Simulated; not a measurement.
Xe+, 53 electrons, occupied as [Kr] 4d10 5s2 5p4 5d1 (not the ground configuration).

All-electron calculation, scalar-relativistic Kohn-Sham, r2SCAN, spin-polarised, spherical densities, finite nucleus; open shells are filled with parallel spins first (spin-orbit coupling, left out, can overturn this in heavy ions); meta-GGA in the generalised Kohn-Sham scheme; Fermi nuclear charge, rms radius 4.7859 fm. Program: a radial shooting solver on a logarithmic mesh with Libxc functionals.

Energy parts (hartree):
| part | energy |
|---|---|
| total | -7447.09899 |
| kinetic | 7831.37312 |
| electron-nucleus | -17998.55247 |
| Hartree | 2906.81394 |
| exchange-correlation | -186.73358 |

Orbitals (lengths in bohr, moments of r in powers of bohr; r(max) is where P^2 peaks; r(90%) holds 90 % of the orbital's charge):
[
 {"orbital": "1s up", "occ.": "1", "eigenvalue (hartree)": "-1265.824", "r(90%)": "0.0480", "<r^4>": "2.439e-06", "r(max)": "0.01716", "<1/r>": "58.10"},
 {"orbital": "1s down", "occ.": "1", "eigenvalue (hartree)": "-1265.819", "r(90%)": "0.0480", "<r^4>": "2.439e-06", "r(max)": "0.01716", "<1/r>": "58.10"},
 {"orbital": "2s up", "occ.": "1", "eigenvalue (hartree)": "-198.0610", "r(90%)": "0.177", "<r^4>": "0.0004124", "r(max)": "0.09691", "<1/r>": "13.35"},
 {"orbital": "2s down", "occ.": "1", "eigenvalue (hartree)": "-198.0593", "r(90%)": "0.177", "<r^4>": "0.0004124", "r(max)": "0.09691", "<1/r>": "13.35"},
 {"orbital": "2p up", "occ.": "3", "eigenvalue (hartree)": "-177.6551", "r(90%)": "0.163", "<r^4>": "0.0002993", "r(max)": "0.07782", "<1/r>": "12.73"},
 {"orbital": "2p down", "occ.": "3", "eigenvalue (hartree)": "-177.6513", "r(90%)": "0.163", "<r^4>": "0.0002993", "r(max)": "0.07782", "<1/r>": "12.73"},
 {"orbital": "3s up", "occ.": "1", "eigenvalue (hartree)": "-41.15658", "r(90%)": "0.449", "<r^4>": "0.01736", "r(max)": "0.2785", "<1/r>": "4.808"},
 {"orbital": "3s down", "occ.": "1", "eigenvalue (hartree)": "-41.15401", "r(90%)": "0.449", "<r^4>": "0.01736", "r(max)": "0.2785", "<1/r>": "4.807"},
 {"orbital": "3p up", "occ.": "3", "eigenvalue (hartree)": "-34.52405", "r(90%)": "0.456", "<r^4>": "0.01826", "r(max)": "0.2726", "<1/r>": "4.561"},
 {"orbital": "3p down", "occ.": "3", "eigenvalue (hartree)": "-34.52045", "r(90%)": "0.456", "<r^4>": "0.01826", "r(max)": "0.2726", "<1/r>": "4.560"},
 {"orbital": "3d up", "occ.": "5", "eigenvalue (hartree)": "-24.70244", "r(90%)": "0.440", "<r^4>": "0.01585", "r(max)": "0.2263", "<1/r>": "4.311"},
 {"orbital": "3d down", "occ.": "5", "eigenvalue (hartree)": "-24.69822", "r(90%)": "0.440", "<r^4>": "0.01584", "r(max)": "0.2263", "<1/r>": "4.311"},
 {"orbital": "4s up", "occ.": "1", "eigenvalue (hartree)": "-7.92368", "r(90%)": "1.03", "<r^4>": "0.4940", "r(max)": "0.6613", "<1/r>": "1.945"},
 {"orbital": "4s down", "occ.": "1", "eigenvalue (hartree)": "-7.91427", "r(90%)": "1.03", "<r^4>": "0.4943", "r(max)": "0.6617", "<1/r>": "1.944"},
 {"orbital": "4p up", "occ.": "3", "eigenvalue (hartree)": "-5.81129", "r(90%)": "1.12", "<r^4>": "0.6724", "r(max)": "0.6933", "<1/r>": "1.787"},
 {"orbital": "4p down", "occ.": "3", "eigenvalue (hartree)": "-5.80291", "r(90%)": "1.12", "<r^4>": "0.6697", "r(max)": "0.6937", "<1/r>": "1.786"},
 {"orbital": "4d up", "occ.": "5", "eigenvalue (hartree)": "-2.72161", "r(90%)": "1.33", "<r^4>": "1.366", "r(max)": "0.7475", "<1/r>": "1.512"},
 {"orbital": "4d down", "occ.": "5", "eigenvalue (hartree)": "-2.71012", "r(90%)": "1.32", "<r^4>": "1.327", "r(max)": "0.7479", "<1/r>": "1.515"},
 {"orbital": "5s up", "occ.": "1", "eigenvalue (hartree)": "-1.21903", "r(90%)": "2.63", "<r^4>": "20.69", "r(max)": "1.615", "<1/r>": "0.7158"},
 {"orbital": "5s down", "occ.": "1", "eigenvalue (hartree)": "-1.13301", "r(90%)": "2.62", "<r^4>": "20.38", "r(max)": "1.604", "<1/r>": "0.7243"},
 {"orbital": "5p up", "occ.": "3", "eigenvalue (hartree)": "-0.75260", "r(90%)": "3.13", "<r^4>": "41.37", "r(max)": "1.856", "<1/r>": "0.6018"},
 {"orbital": "5p down", "occ.": "1", "eigenvalue (hartree)": "-0.66035", "r(90%)": "3.14", "<r^4>": "41.78", "r(max)": "1.841", "<1/r>": "0.6059"},
 {"orbital": "6s up", "occ.": "0", "eigenvalue (hartree)": "-0.22963", "r(90%)": "6.86", "<r^4>": "947.1", "r(max)": "4.272", "<1/r>": "0.2677"},
 {"orbital": "5d up", "occ.": "1", "eigenvalue (hartree)": "-0.21106", "r(90%)": "5.44", "<r^4>": "367.8", "r(max)": "2.723", "<1/r>": "0.3689"}
]

The highest occupied level is 5d up at -5.743 eV. The configuration is held as typed, so some empty levels lie below it. The density falls to 0.001 e/bohr^3 at r = 4.43 bohr. The spin density at the nucleus is -2.245 e/bohr^3 (1s -0.590, 2s 0.152, 3s 0.397, 4s 1.336, 5s -3.540).

Run on one thread of a shared host, so times are rough (Arm Neoverse N1): 0.27 s of CPU time, 0.27 s wall, 10 iterations on 2360 mesh points.
